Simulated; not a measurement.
Consider the redistribution: `B[SiH](F)F` + `C[CH](Cl)[GeH2][F]` → `B[Si](F)(F)F` + `C[CH](Cl)[GeH3]`.

Program: an electronic-structure code. Geometries: PBE0-D4/def2-TZVP. ΔE: electronic, gas phase. CCSD(T)/CBS adds triple-zeta CCSD(T) − MP2 to the extrapolated MP2 energy (def2 sets, frozen cores). DFT in def2-TZVPP. For Ge outer-core shells are correlated without core-valence functions, which leaves a few kJ/mol of doubt a bond. Scalar relativity is left out up to krypton. Each species was taken in one conformer, which may not be the lowest.

(1) Is it downhill or uphill in electronic energy at CCSD(T)/CBS, and by how much? (Best estimate.)

(2) What do these levels give: ωB97M-V, B2PLYP, PBE, r2SCAN, SCS-MP2/def2-TZVPP, SCS-MP2/def2-QZVPP? (An estimate is asked.)

Largest T1 diagnostic among the species: 0.012.

Results:

(1) Computed: Downhill: ΔE = -103.0 kJ/mol.

(2) The calculation gave: ωB97M-V -99.2, B2PLYP -97.7, PBE -92.7, r2SCAN -100.4, SCS-MP2/def2-TZVPP -97.7, SCS-MP2/def2-QZVPP -98.7 kJ/mol.

From PBE to PBE0 (25 % exact exchange), in def2-TZVPP and without D4, ΔE moves by −4.7 kJ/mol. In def2-TZVPP, CCSD(T) changes the Hartree–Fock value by −4.4 kJ/mol (the triples alone add +0.5 kJ/mol) and MP2 changes it by −5.0 kJ/mol.

Wall-clock times of runs on species here (7 to 11 atoms): PBE0-D4/def2-TZVPP single point (4 runs), 2 to 6.5 s each on 2 to 4 threads; PBE0-D4/def2-TZVP vibrational analysis (2 runs), 64 to 76 s each on 2 threads. They ran on various AMD EPYC and Arm Neoverse processors (where recorded). Some hosts were shared with other jobs. The program was a development build.
